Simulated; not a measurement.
Reactions of `C[O][GeH3]`.

Calculated with an electronic-structure code (gas phase, PBE0-D4/def2-TZVP geometries, no zero-point term in ΔE). CBS: MP2 limit from def2 TZ/QZ plus the TZ coupled-cluster correction, frozen cores. This one scheme is used for every species. Double bonds are as drawn, so ΔE can hold a change between cis and trans. Functionals use def2-TZVPP. For Br, Ge outer-core shells are correlated without core-valence functions, which leaves a few kJ/mol of doubt a bond. Scalar relativity is left out up to krypton. Each species was taken in one conformer, which may not be the lowest.

```tsv
reaction	r2SCAN-D4 (kJ/mol)	ωB97M-V (kJ/mol)
`C[O][GeH3]` → `C[O][GeH]` + H₂	120	108
`C[O][GeH3]` → CH₃OH + `[GeH2]`	205	182
`C[O][GeH3]` + `N/C(Cl)=[CH]/[AlH2]` → `N/C(Cl)=[CH]/[GeH3]` + `C[O][AlH2]`	-77	-81
`C[O][GeH3]` + HBr → `[GeH3][Br]` + CH₃OH	-58	-59
`C[O][GeH3]` + `CCCN` → `CCCCN` + `[OH][GeH3]`	-49	-52
`C[O][GeH3]` + `F[SiH](F)F` → `F[Si](F)(F)[GeH3]` + CH₃OH	12	15
```

Q: Give the CCSD(T)/CBS values in the same order. (An estimate is asked.)

A: The calculation gave: 113, 190, -86, -57, -54, 16 kJ/mol.

Largest T1 diagnostic: 0.016, for `C[O][GeH]`.

Wall-clock times of runs on species here (2 to 16 atoms): PBE0-D4/def2-TZVPP single point (15 runs), 0.05 to 4.9 s each; PBE0-D4/def2-TZVP vibrational analysis (11 runs), 0.15 s to 1.8 min each. They ran on 2 to 4 threads of various AMD EPYC, Arm Neoverse and Intel Xeon processors (where recorded). Some hosts were shared with other jobs. The program was a development build.
